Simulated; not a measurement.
Question: Mt, 109 electrons, occupied as [Hg] 5f14 6p5 6d7 7s2 7p1 (a chosen configuration; the ground configuration is not known). All-electron calculation, Dirac Kohn-Sham, PBE, spin-unpolarised, spherical densities, point nucleus; open shells fill j = l - 1/2 first. Program: a radial shooting solver on a logarithmic mesh with Libxc functionals.

Spin-orbit splittings of the eigenvalues, e(l+1/2) - e(l-1/2), with zeta = 2 splitting/(2l+1) and mean radii in bohr:

shell  occ.  splitting (eV)  zeta (eV)  <r> j=l-1/2  <r> j=l+1/2
2p        6            9338       6225      0.03314      0.04605
3p        6            2245       1496       0.1037       0.1268
3d       10           394.6      157.8       0.1082       0.1145
4p        6           632.3      421.5       0.2362       0.2786
4d       10           104.5      41.79       0.2704       0.2818
4f       14           30.37      8.677       0.2616       0.2669
5p        6               ?          ?       0.4882       0.5732
5d       10           25.23      10.09       0.6109       0.6371
5f       14           4.928      1.408       0.7660       0.7851
6p        5           34.15      22.76        1.076        1.317
6d        7           2.447     0.9789        1.807        1.958
7p        1           2.163      1.442        3.392        4.893

Estimate the 5p splitting.

Answer: 176.6 eV (zeta = 117.7 eV).

Run time: the run behind this took 0.2 s (wall time) on one thread (processor not recorded).
